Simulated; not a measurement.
Reactions of F$_{2}$GaH$_{3}$OSi, SMILES `[F][Ga]([F])[O][SiH3]`.

Computed with an electronic-structure code on PBE0-D4/def2-TZVP structures; ΔE is electronic, products minus reactants. CBS: MP2 limit from def2 TZ/QZ plus the TZ coupled-cluster correction, frozen cores. This one scheme is used for every species. DFT in def2-TZVPP. B3LYP here is the variant with VWN-RPA as its local correlation; programs differ in this. def2 core potentials past Kr. For Ga, In outer-core shells are correlated without core-valence functions, which leaves a few kJ/mol of doubt a bond. Scalar relativity is left out up to krypton. One conformer a species, not always the lowest.

```tsv
reaction	B3LYP-D4 (eV)	r2SCAN-D4 (eV)	ωB97X-V (eV)	CCSD(T)/CBS(def2) (eV)
`[F][Ga]([F])[O][SiH3]` + `CC(C)CC(C)(C)C` → `CC(C)(C)[CH2][Ga]([F])[F]` + `CC(C)O[SiH3]`	0.57	0.61	0.66	0.67
`[F][Ga]([F])[O][SiH3]` + `O[SiH3]` → `[OH][Ga]([F])[F]` + `[SiH3]O[SiH3]`	-0.10	-0.09	-0.09	-0.08
`[F][Ga]([F])[O][SiH3]` + CH₃SH → `C[S][Ga]([F])[F]` + `O[SiH3]`	-0.30	-0.33	-0.25	-0.28
`[F][Ga]([F])[O][SiH3]` + `C=CCCCl` → `C=[CH][Ga]([F])[F]` + `[SiH3]OCCCl`	1.00	1.06	1.03	1.07
`[F][Ga]([F])[O][SiH3]` + `C[O][In]([OH])[OH]` → `[OH][In]([OH])[O][SiH3]` + `C[O][Ga]([F])[F]`	-0.05	-0.07	-0.07	-0.08
```

Largest T1 diagnostic: 0.017, for `C[O][In]([OH])[OH]`.

Wall-clock times of runs on species here: PBE0-D4/def2-TZVP vibrational analysis (11 runs), 7.5 s to 5.2 min each. They ran on 2 to 4 threads of various Arm Neoverse and Intel Xeon processors (where recorded). Some shared hosts; development build.
